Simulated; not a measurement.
Results of a calculation; reference values are marked as such.
Task: All-electron atom: Th41+ in [Kr] 4d10 4f3. Code: a radial shooting solver on a logarithmic mesh with Libxc functionals. Model: non-relativistic Kohn-Sham, TPSS, spin-polarised, spherical densities, point nucleus; open shells are filled with parallel spins first (spin-orbit coupling, left out, can overturn this in heavy ions); meta-GGA in the generalised Kohn-Sham scheme; relativity is left out, which matters for an element this heavy. Some entries of the table are withheld. Estimate them.

orbital,occ.,eigenvalue (hartree),r(max) (bohr),<r> (bohr)
1s down,1,-3590.313,0.01116,0.01680
1s up,1,-3590.313,0.01116,0.01680
2s up,1,-670.7689,0.06039,0.07038
2s down,1,-670.7617,0.06039,0.07038
2p up,3,-650.2823,0.04677,0.05938
2p down,3,-650.2778,0.04677,0.05938
3s up,1,-213.0787,0.1629,0.1743
3s down,1,-212.8565,0.1629,0.1742
3p up,3,-203.3123,0.1528,0.1654
3p down,3,-203.1102,0.1527,0.1653
3d up,5,-185.2173,0.1194,0.1435
3d down,5,-185.0692,0.1193,0.1434
4s up,1,-92.17473,0.3444,0.3528
4s down,1,-91.96182,0.3445,0.3532
4p up,3,-87.67749,0.3399,0.3496
4p down,3,-87.45632,0.3400,0.3500
4d up,5,-79.50997,0.3242,0.3392
4d down,5,-79.26512,0.3244,0.3397
4f up,3,-68.96227,(1),0.3116
4f down,0,-68.65507,(2),0.3122
5s up,0,-50.94486,0.6299,0.6179
5s down,0,-50.85414,0.6308,0.6188
5p up,0,-48.81653,0.6348,0.6227
5p down,0,-48.72517,0.6357,0.6236

Result: 
(1) 4f up r(max) (bohr): 0.2666
(2) 4f down r(max) (bohr): 0.2670

Cost: the run behind this took 0.17 s of wall time on one thread (processor not recorded).
